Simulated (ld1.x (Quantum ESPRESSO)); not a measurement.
# Scattering properties, PAW potential for Pu

Pu, PAW, made with ld1.x (Quantum ESPRESSO) 7.5 (LDA (PZ), non-relativistic). Core [Xe] 4f14, reference 5d10 5f6 6s2 6p6 6d0 7s1.5 7p0 (charge +0.5). Waves: 6s (bound): rcut 2.70, rcutus 2.90 bohr; 7s (bound): rcut 2.70, rcutus 2.90 bohr; 6p (bound): rcut 2.40, rcutus 2.70 bohr; 7p (bound, empty): rcut 2.40, rcutus 2.70 bohr; 5d (bound): rcut 1.35, rcutus 1.40 bohr; 6d (bound, empty): rcut 1.35, rcutus 1.40 bohr; 5f (bound): rcut 1.40, rcutus 1.65 bohr; 5f channel at -0.3 Ry: rcut 1.40, rcutus 1.65 bohr. Local part: all-electron potential smoothed inside 1.50 bohr (lloc = -1). Core correction: Bessel-smoothed model core, default radius (core density twice the valence density). Augmentation charge: BESSEL, radius 1.45 bohr.

The phase is arctan(r·u′/u) with u = r·R(r), unwrapped; energies in Ry, scanned from -10 to 5 Ry. A pole is an energy at which the radial function vanishes at the test radius. The pseudo phase is shifted by a multiple of π to meet the all-electron one at the reference energy, and phase errors are pseudo minus all-electron; the curves can meet again beyond the range given. Levels narrower than the energy grid can be missing from the lists of poles.

| channel | radius (bohr) | reference energy (Ry) | poles, all-electron | poles, pseudo | unbroken range about the reference energy with phases within 0.05 rad | phase error 1 Ry above the reference energy (rad) |
| --- | --- | --- | --- | --- | --- | --- |
| s | 3.16 | -0.40 | -2.69, 2.67 | -8.44, -2.68, 3.19 | -8.4 to 3.6 | +0.030 |
| p | 3.16 | -0.24 | -1.53, 3.68 | -1.54, -1.18 | -1.1 to 0.6 | +0.122 |
| d | 3.16 | -0.39 | 0.41 | 0.40 | below 2.4 | -0.000 |
| f | 3.16 | -0.81 | -0.77, 3.08 | -0.77, 3.08 | the whole range | +0.000 |

Note: ghost state, extra bound levels that the all-electron valence spectrum of the same l lacks: s at -115.1 eV (p not tested). A true bound ghost makes a file unfit for plane-wave use. Its overlap operator is not positive definite in a basis up to 400 Ry (lowest eigenvalue p -0.04), so the file is unfit for use: the generalised eigenproblem breaks down once the basis is large enough, and its test numbers describe a broken file.

Phases in the f channel:

| E (Ry) | all-electron | pseudo |
| --- | --- | --- |
| -10.00 | 1.472 | 1.472 |
| -9.76 | 1.470 | 1.470 |
| -9.52 | 1.469 | 1.469 |
| -9.28 | 1.468 | 1.468 |
| -9.04 | 1.467 | 1.467 |
| -8.80 | 1.465 | 1.465 |
| -8.56 | 1.464 | 1.464 |
| -8.32 | 1.462 | 1.462 |
| -8.08 | 1.461 | 1.461 |
| -7.84 | 1.459 | 1.459 |
| -7.60 | 1.458 | 1.458 |
| -7.36 | 1.456 | 1.456 |
| -7.12 | 1.454 | 1.454 |
| -6.88 | 1.452 | 1.452 |
| -6.64 | 1.450 | 1.450 |
| -6.40 | 1.448 | 1.448 |
| -6.16 | 1.445 | 1.445 |
| -5.92 | 1.443 | 1.443 |
| -5.68 | 1.440 | 1.440 |
| -5.44 | 1.438 | 1.438 |
| -5.20 | 1.435 | 1.435 |
| -4.96 | 1.431 | 1.431 |
| -4.72 | 1.428 | 1.428 |
| -4.48 | 1.424 | 1.424 |
| -4.24 | 1.421 | 1.421 |
| -4.00 | 1.416 | 1.416 |
| -3.76 | 1.412 | 1.412 |
| -3.52 | 1.407 | 1.407 |
| -3.28 | 1.401 | 1.401 |
| -3.04 | 1.395 | 1.395 |
| -2.80 | 1.387 | 1.387 |
| -2.56 | 1.379 | 1.379 |
| -2.32 | 1.370 | 1.370 |
| -2.08 | 1.359 | 1.359 |
| -1.84 | 1.345 | 1.345 |
| -1.60 | 1.328 | 1.328 |
| -1.36 | 1.302 | 1.302 |
| -1.12 | 1.250 | 1.250 |
| -0.88 | 0.737 | 0.737 |
| -0.64 | -1.750 | -1.750 |
| -0.40 | -1.835 | -1.835 |
| -0.16 | -1.890 | -1.890 |
| 0.08 | -1.952 | -1.952 |
| 0.32 | -2.038 | -2.038 |
| 0.56 | -2.173 | -2.173 |
| 0.80 | -2.423 | -2.423 |
| 1.04 | -2.926 | -2.926 |
| 1.28 | -3.643 | -3.643 |
| 1.52 | -4.118 | -4.118 |
| 1.76 | -4.353 | -4.354 |
| 2.00 | -4.482 | -4.483 |
| 2.24 | -4.564 | -4.564 |
| 2.48 | -4.620 | -4.620 |
| 2.72 | -4.663 | -4.663 |
| 2.96 | -4.697 | -4.697 |
| 3.20 | -4.728 | -4.728 |
| 3.44 | -4.755 | -4.756 |
| 3.68 | -4.783 | -4.783 |
| 3.92 | -4.811 | -4.811 |
| 4.16 | -4.843 | -4.843 |
| 4.40 | -4.881 | -4.881 |
| 4.64 | -4.930 | -4.931 |
| 4.88 | -5.000 | -5.002 |

The phases are scanned on a grid, which can step over a narrow ghost, so a range of agreement may be shorter than given.

Run time: the calculation behind this needed 1.4 s (wall time) on one thread (processor not recorded).
